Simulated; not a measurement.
Calculated with an electronic-structure code (gas phase, PBE0-D4/def2-TZVP geometries, no zero-point term in ΔE). CBS: MP2 limit from def2 TZ/QZ plus the TZ coupled-cluster correction, frozen cores. DFT in def2-TZVPP. B3LYP here is the variant with VWN-RPA as its local correlation; programs differ in this. For Se outer-core shells are correlated without core-valence functions, which leaves a few kJ/mol of doubt a bond. Scalar relativity is left out up to krypton. One conformer a species, not always the lowest. Close contacts that the SMILES don't draw, and that count in the energies: Se···B 2.25 Å in `B[SiH](F)[SeH]`.

Reaction (formal exchange of groups at a B–Si bond): `B[SiH](F)[SeH]` + `NCOCO` → `BCOCO` + `N[SiH](F)[SeH]`

```json
{"level": "PBE-D4", "ΔE (kJ/mol)": "-102.6", "difference from CCSD(T)/CBS": "38.9"}
{"level": "r2SCAN-D4", "ΔE (kJ/mol)": "-127.2", "difference from CCSD(T)/CBS": "14.3"}
{"level": "PBE0-D4", "ΔE (kJ/mol)": "-118.0", "difference from CCSD(T)/CBS": "23.5"}
{"level": "B3LYP-D4", "ΔE (kJ/mol)": "-140.5", "difference from CCSD(T)/CBS": "1.0"}
{"level": "ωB97X-V", "ΔE (kJ/mol)": "-139.9", "difference from CCSD(T)/CBS": "1.6"}
{"level": "ωB97M-V", "ΔE (kJ/mol)": "-140.9", "difference from CCSD(T)/CBS": "0.6"}
{"level": "B2PLYP", "ΔE (kJ/mol)": "-143.7", "difference from CCSD(T)/CBS": "-2.2"}
{"level": "PBE", "ΔE (kJ/mol)": "-103.6", "difference from CCSD(T)/CBS": "37.9"}
{"level": "r2SCAN", "ΔE (kJ/mol)": "-127.3", "difference from CCSD(T)/CBS": "14.2"}
{"level": "PBE0", "ΔE (kJ/mol)": "-118.7", "difference from CCSD(T)/CBS": "22.8"}
{"level": "B3LYP", "ΔE (kJ/mol)": "-142.0", "difference from CCSD(T)/CBS": "-0.5"}
{"level": "HF/def2-TZVPP", "ΔE (kJ/mol)": "-195.3", "difference from CCSD(T)/CBS": "-53.8"}
{"level": "MP2/def2-TZVPP", "ΔE (kJ/mol)": "-138.4", "difference from CCSD(T)/CBS": "3.1"}
{"level": "SCS-MP2/def2-TZVPP", "ΔE (kJ/mol)": "-145.9", "difference from CCSD(T)/CBS": "-4.4"}
{"level": "CCSD/def2-TZVPP", "ΔE (kJ/mol)": "-145.4", "difference from CCSD(T)/CBS": "-3.9"}
{"level": "CCSD(T)/def2-TZVPP", "ΔE (kJ/mol)": "-135.4", "difference from CCSD(T)/CBS": "6.1"}
{"level": "HF/def2-QZVPP", "ΔE (kJ/mol)": "-197.2", "difference from CCSD(T)/CBS": "-55.7"}
{"level": "MP2/def2-QZVPP", "ΔE (kJ/mol)": "-142.6", "difference from CCSD(T)/CBS": "-1.1"}
{"level": "SCS-MP2/def2-QZVPP", "ΔE (kJ/mol)": "-150.4", "difference from CCSD(T)/CBS": "-8.9"}
{"level": "HF/CBS(def2)", "ΔE (kJ/mol)": "-197.4", "difference from CCSD(T)/CBS": "-55.9"}
{"level": "MP2/CBS(def2)", "ΔE (kJ/mol)": "-144.5", "difference from CCSD(T)/CBS": "-3.0"}
{"level": "CCSD/CBS(def2)", "ΔE (kJ/mol)": "-151.4", "difference from CCSD(T)/CBS": "-9.9"}
{"level": "CCSD(T)/CBS", "ΔE (kJ/mol)": "-141.5", "difference from CCSD(T)/CBS": "0"}
```

Largest T1 diagnostic among the species: 0.011.

From PBE to PBE0 (25 % exact exchange), in def2-TZVPP and without D4, ΔE moves by −15.2 kJ/mol. In def2-TZVPP, CCSD(T) changes the Hartree–Fock value by +59.8 kJ/mol (the triples alone add +9.9 kJ/mol) and MP2 changes it by +56.8 kJ/mol.

CCSD(T)/CBS has its own doubt, a few kJ/mol and more with outer-core shells, so smaller differences from it don't rank the levels.

Wall times of runs on species here (8 to 12 atoms): PBE-D4/def2-TZVPP single point (4 runs), 1.8 to 2.3 s each; B3LYP-D4/def2-TZVPP single point (4 runs), 3 to 4.1 s each; wB97X-V/def2-TZVPP single point (4 runs), 5.5 to 7.5 s each; wB97M-V/def2-TZVPP single point (4 runs), 7.5 to 11 s each; PBE0-D4/def2-TZVP relaxation (4 runs), 21 to 40 s each; CCSD(T)/def2-TZVPP single point (4 runs), 95 s to 3.2 min each. They ran on 4 threads of Arm Neoverse V1 or Arm Neoverse V2 (where recorded). Some hosts were shared with other jobs. The program was a development build.
